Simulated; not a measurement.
Values are calculated unless marked as measured or tabulated.
Q: Neutral meitnerium, configuration [Rn] 5f14 6d7 7s2 (a chosen configuration; the ground configuration is not known). Level of theory: scalar-relativistic Kohn-Sham, LDA (Slater exchange, Perdew-Wang correlation), spin-unpolarised, spherical densities, finite nucleus; Fermi nuclear charge, rms radius 6.02 fm (estimated from 0.836 A^(1/3) + 0.57 fm) (a radial shooting solver on a logarithmic mesh with Libxc functionals). Some entries of the table are withheld. Estimate them.

orbital,occ.,eigenvalue (hartree),r(max) (bohr)
1s,2,-6553.959,0.005676
2s,2,-1316.281,(1)
2p,6,-1008.739,0.03306
3s,2,-349.8686,0.1043
3p,6,-267.4654,0.1120
3d,10,-214.3363,0.09254
4s,2,-98.13371,0.2312
4p,6,-71.43142,0.2565
4d,10,-51.21235,0.2592
4f,14,-31.99057,0.2188
5s,2,(2),0.4622
5p,6,-15.75264,0.5264
5d,10,-8.49265,0.5808
6s,2,-4.13120,0.9310
6p,6,-1.87124,1.133
5f,14,-1.84188,0.6545
7s,2,-0.30604,2.270
6d,7,-0.22507,(3)
7p,0,-0.04223,3.607

A: 
(1) 2s r(max) (bohr): 0.03621
(2) 5s eigenvalue (hartree): -24.59125
(3) 6d r(max) (bohr): 1.535

Run time: the calculation behind this took 0.21 s (wall time) on one thread of Intel Xeon Platinum 8375C. The host was shared with other jobs, which can slow a run.
